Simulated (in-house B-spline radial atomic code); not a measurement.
Successive ionisation energies of dubnium; each step leads to the configuration of the next row (after the last: bare). Dirac energy differences include first-order Breit, QED and recoil terms. NIST's values go from ground level to ground level; the uncertainty of those that are theory runs from under 0.1 % in few-electron ions to several per cent in heavy many-electron ones. Computed with a B-spline radial code for spherical atoms: Dirac-Hartree-Fock, jj configuration that fills j = l - 1/2 first, finite nuclei.

For ions that NIST doesn't list, the configuration is carried over from the isoelectronic series.

A number in brackets counts the electrons of a j subshell.

```json
{"ion": "Db99+", "configuration": "[He] 2s2 2p1/2(2)", "ionisation energy (eV)": "43773.4", "tabulated value (eV)": "43800", "tabulated kind": "tabulated theory", "computed minus tabulated (eV)": "-27", "highest orbital": "2p1/2", "largest mean radius (bohr)": "0.044378"}
{"ion": "Db100+", "configuration": "[He] 2s2 2p1/2(1)", "ionisation energy (eV)": "44523.1", "tabulated value (eV)": "44500", "tabulated kind": "tabulated theory", "computed minus tabulated (eV)": "23", "highest orbital": "2p1/2", "largest mean radius (bohr)": "0.044196"}
{"ion": "Db101+", "configuration": "[He] 2s2", "ionisation energy (eV)": "?", "tabulated value (eV)": "?", "tabulated kind": "tabulated theory", "computed minus tabulated (eV)": "?", "highest orbital": "?", "largest mean radius (bohr)": "?"}
{"ion": "Db102+", "configuration": "[He] 2s1", "ionisation energy (eV)": "?", "tabulated value (eV)": "-", "tabulated kind": "-", "computed minus tabulated (eV)": "-", "highest orbital": "?", "largest mean radius (bohr)": "?"}
{"ion": "Db103+", "configuration": "1s2", "ionisation energy (eV)": "178505.2", "tabulated value (eV)": "178505", "tabulated kind": "tabulated theory", "computed minus tabulated (eV)": "0", "highest orbital": "1s1/2", "largest mean radius (bohr)": "0.011002"}
{"ion": "Db104+", "configuration": "1s1", "ionisation energy (eV)": "181435.6", "tabulated value (eV)": "181445", "tabulated kind": "tabulated theory", "computed minus tabulated (eV)": "-9", "highest orbital": "1s1/2", "largest mean radius (bohr)": "0.010944"}
```

Question: Fill in the row of Db101+.

Answer: ionisation energy (eV): 45425.7; tabulated value (eV): 45400; computed minus tabulated (eV): 26; highest orbital: 2s1/2; largest mean radius (bohr): 0.044014.

Question: Fill in the row of Db102+.

Answer: ionisation energy (eV): 46005.7; highest orbital: 2s1/2; largest mean radius (bohr): 0.043856.

Question: Where is the largest jump?

Answer: From Db102+ to Db103+, by a factor of 3.88 (46006 to 178510 eV); the highest orbital goes from 2s1/2 to 1s1/2.

Time and hardware: 6 timed runs behind this took 0.11 to 0.2 s of wall time each (median 0.12 s), on one thread (processor not recorded).
